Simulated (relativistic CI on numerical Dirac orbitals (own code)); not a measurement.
## Slater and spin-orbit integrals, Fm90+

Method of calculation: Dirac-Coulomb-Breit CI, KLI orbitals optimised for each configuration, QED by a radiative potential, unscaled Slater integrals (own radial code, finite nucleus).

Slater integrals F^k, G^k are unscaled and averaged over j, outside the closed core 1s2; ζ comes from projecting the Hamiltonian with its Breit term on Σ l·s of the shell.

- 2s²2p⁵3s: ζ(2p) = 3.2034e+07, G^1(2p,3s) = 229980 cm⁻¹; <r>(2p) = 0.04605, <r^2>(2p) = 0.002641, <r>(3s) = 0.1195, <r^2>(3s) = 0.01647 (bohr units).
- 2s²2p⁵3p: ζ(2p) = 3.2037e+07, F^2(2p,3p) = 578270, G^0(2p,3p) = 251380, G^2(2p,3p) = 258290, ζ(3p) = 9.0552e+06 cm⁻¹; <r>(2p) = 0.04606, <r^2>(2p) = 0.002642, <r>(3p) = 0.1212, <r^2>(3p) = 0.01719 (bohr units).
- 2s²2p⁵3d: ζ(2p) = 3.2063e+07, F^2(2p,3d) = 700200, G^1(2p,3d) = 643240, G^3(2p,3d) = 370780, ζ(3d) = 1.1258e+06 cm⁻¹; <r>(2p) = 0.04606, <r^2>(2p) = 0.002642, <r>(3d) = 0.1094, <r^2>(3d) = 0.01379 (bohr units).

Averages of the first 10 configurations, taken without configuration mixing, which lowers the lowest level and can move excited configurations by several eV; other configurations of the list can lie among them:

```csv
Configuration,Parity,States,Average energy above the lowest level (eV)
2s²2p⁶,even,1,2.0
2s²2p⁵3s,odd,12,17019.2
2s²2p⁵3p,even,36,18387.9
2s²2p⁵3d,odd,60,19399.5
2s2p⁶3s,even,4,21801.0
2s2p⁶3p,odd,12,23158.8
2s²2p⁵4s,odd,12,24086.6
2s2p⁶3d,even,20,24171.2
2s²2p⁵4p,even,36,24646.1
2s²2p⁵4d,odd,60,25057.6
```

Cost: the run behind this took 0.87 s (wall time) on one thread (processor not recorded).
